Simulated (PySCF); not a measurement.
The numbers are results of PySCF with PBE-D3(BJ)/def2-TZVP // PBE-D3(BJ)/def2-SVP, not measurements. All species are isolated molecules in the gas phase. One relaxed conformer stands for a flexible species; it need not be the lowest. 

Reference species: [Zr(N(CH3)2)3(Br)] (neutral, multiplicity 1).

* **coordination number**: 7
* **charge on the central atom (Mulliken)**: 1.00 e
* **mean distance from the central atom to its bonded neighbours**: 2.495 Å

Changed species: [Zr(N(CH3)2)(Br)3] (3 of 4 N(CH3)2 replaced by Br; the reference has 1 of 4 N(CH3)2 replaced by Br).

**Question.** Predict the effect on the coordination number, charge on the central atom (Mulliken) and mean distance from the central atom to its bonded neighbours.

**Answer.** the coordination number falls by 2, to 5; the charge on the central atom (Mulliken) rises by 0.11 e, to 1.11 e; the mean distance from the central atom to its bonded neighbours falls by 0.011 Å, to 2.484 Å.
